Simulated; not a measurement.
All-electron atom: Rn4+ in [Hg] 6p1.75 5f0.25 (fractional occupations, a model configuration).

Method: scalar-relativistic Kohn-Sham, PBE, spin-polarised, spherical densities, finite nucleus; open shells are filled with parallel spins first (spin-orbit coupling, left out, can overturn this in heavy ions); Fermi nuclear charge, rms radius 5.6915 fm; computed with a radial shooting solver on a logarithmic mesh with Libxc functionals.

Energy parts (eV):
| part | energy |
|---|---|
| total | -640651.44 |
| kinetic | 734105.78 |
| electron-nucleus | -1603314.62 |
| Hartree | 239933.66 |
| exchange-correlation | -11376.26 |

Orbitals (lengths in bohr, moments of r in powers of bohr; <r^-3> diverges for s and p1/2):
| orbital | occ. | eigenvalue (eV) | <r^4> | <r^-3> |
|---|---|---|---|---|
| 1s up | 1 | -98596.37 | 2.784e-07 | - |
| 1s down | 1 | -98596.31 | 2.784e-07 | - |
| 2s up | 1 | -17992.10 | 0.00003936 | - |
| 2s down | 1 | -17992.08 | 0.00003936 | - |
| 2p up | 3 | -15270.09 | 0.00003375 | 35850 |
| 2p down | 3 | -15270.05 | 0.00003375 | 35850 |
| 3s up | 1 | -4445.925 | 0.001400 | - |
| 3s down | 1 | -4445.886 | 0.001400 | - |
| 3p up | 3 | -3675.792 | 0.001599 | 8469 |
| 3p down | 3 | -3675.748 | 0.001599 | 8469 |
| 3d up | 5 | -2936.122 | 0.001228 | 995.1 |
| 3d down | 5 | -2936.083 | 0.001228 | 995.1 |
| 4s up | 1 | -1093.244 | 0.02956 | - |
| 4s down | 1 | -1093.186 | 0.02955 | - |
| 4p up | 3 | -840.9521 | 0.04009 | 2141 |
| 4p down | 3 | -840.8917 | 0.04009 | 2141 |
| 4d up | 5 | -563.2247 | 0.05222 | 225.5 |
| 4d down | 5 | -563.1576 | 0.05221 | 225.5 |
| 4f up | 7 | -260.5353 | 0.07176 | 48.01 |
| 4f down | 7 | -260.4587 | 0.07171 | 48.01 |
| 5s up | 1 | -244.9782 | 0.6190 | - |
| 5s down | 1 | -244.7977 | 0.6180 | - |
| 5p up | 3 | -171.2634 | 1.050 | 446.6 |
| 5p down | 3 | -171.0570 | 1.042 | 447.0 |
| 5d up | 5 | -89.5010 | 2.647 | 34.87 |
| 5d down | 5 | -89.0714 | 2.569 | 35.21 |
| 5f up | 0.25 | -25.2911 | 48.47 | 1.821 |
| 5f down | 0 | -23.7713 | 48.54 | 1.927 |
| 6s up | 1 | -62.6019 | 16.30 | - |
| 6s down | 1 | -60.9098 | 16.10 | - |
| 6p up | 1.75 | -45.5483 | 33.38 | 72.00 |
| 6p down | 0 | -43.6594 | 33.93 | 72.40 |

The highest occupied level is 5f up at -25.291 eV. The configuration is held as typed, so some empty levels lie below it. The electron density at the nucleus is 4.094e+06 e/bohr^3 (large components only).

The calculation behind this took 0.25 s (wall time) on one thread (processor not recorded).
